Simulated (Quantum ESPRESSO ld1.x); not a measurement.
Results of a calculation; reference values are marked as such.
ld1.x (Quantum ESPRESSO 7.5) input

```
 &input
    atom='Sc',
    iswitch=1,
    rel=0,
    lsd=1,
    dft='PW',
    config='[Ne] 3s2 3p4 3d1',
    prefix='ld1',
    max_out_wfc=37,
    file_charge='ld1.rho',
 /
```

Command: `OMP_NUM_THREADS=1 ld1.x < ld1.in > ld1.out`

Output (excerpt):

```
     Program LD1 v.7.5 starts

     --------------------------- All-electron run ----------------------------

     atomic number is 21.00
     dft =PW   lsd =1 sic =0 latt =0  beta=0.20 tr2=1.0E-14
     Exchange-correlation= PW
                           (   1   4   0   0   0   0   0)
     mesh =1833 r(mesh) = 100.63273 a.u. xmin = -7.00 dx = 0.00800
     1 Ry =  13.60569312 eV

     n l     nl                  e(Ry)          e(Ha)          e(eV)
     1 0     1S 1( 1.00)      -324.8614      -162.4307     -4419.9650
     2 0     2S 1( 1.00)       -38.6950       -19.3475      -526.4725
     2 1     2P 1( 3.00)       -32.7947       -16.3974      -446.1950
     3 0     3S 1( 1.00)        -7.8810        -3.9405      -107.2262
     3 1     3P 1( 3.00)        -6.3068        -3.1534       -85.8082
     3 2     3D 1( 1.00)        -3.8667        -1.9333       -52.6086
     1 0     1S 2( 1.00)      -324.8025      -162.4012     -4419.1626
     2 0     2S 2( 1.00)       -38.6017       -19.3008      -525.2025
     2 1     2P 2( 3.00)       -32.6949       -16.3474      -444.8362
     3 0     3S 2( 1.00)        -7.5671        -3.7836      -102.9560
     3 1     3P 2( 1.00)        -6.0035        -3.0017       -81.6817
     3 2     3D 2( 0.00)        -3.5947        -1.7973       -48.9083

     final scf error:  8.9E-15 reached in  27 iterations

     Etot =   -1506.389423 Ry,    -753.194712 Ha,  -20495.472214 eV
     Total magnetization:    3.00 Bohr mag.

     Ekin =    1504.342120 Ry,     752.171060 Ha,   20467.617231 eV
     Encl =   -3501.634539 Ry,   -1750.817270 Ha,  -47642.164973 eV
     Eh   =     561.607014 Ry,     280.803507 Ha,    7641.052685 eV
     Exc  =     -70.704017 Ry,     -35.352008 Ha,    -961.977157 eV

     normalization and overlap integrals

     s(1S/1S) =  1.000000  <r> =   0.0737  <r2> =    0.0073  r(max) =   0.0484
     s(2S/2S) =  1.000000  <r> =   0.3468  <r2> =    0.1422  r(max) =   0.2858
     s(2P/2P) =  1.000000  <r> =   0.3085  <r2> =    0.1175  r(max) =   0.2321
     s(3S/3S) =  1.000000  <r> =   1.0344  <r2> =    1.2253  r(max) =   0.9116
     s(3P/3P) =  1.000000  <r> =   1.0832  <r2> =    1.3634  r(max) =   0.9338
     s(3D/3D) =  1.000000  <r> =   1.1914  <r2> =    1.7056  r(max) =   0.9338
     s(1S/1S) =  1.000000  <r> =   0.0737  <r2> =    0.0073  r(max) =   0.0484
     s(2S/2S) =  1.000000  <r> =   0.3463  <r2> =    0.1418  r(max) =   0.2858
     s(2P/2P) =  1.000000  <r> =   0.3081  <r2> =    0.1171  r(max) =   0.2321
     s(3S/3S) =  1.000000  <r> =   1.0415  <r2> =    1.2440  r(max) =   0.9116
     s(3P/3P) =  1.000000  <r> =   1.0950  <r2> =    1.3964  r(max) =   0.9413
     s(3D/3D) =  1.000000  <r> =   1.2236  <r2> =    1.8118  r(max) =   0.9413

     ------------------------ End of All-electron run ------------------------
```

Run on one thread of a shared host, so times are rough (Intel(R) Xeon(R) Processor @ 2.60GHz): 0.54 s of CPU time, 0.56 s wall, 27 iterations on 1833 mesh points.
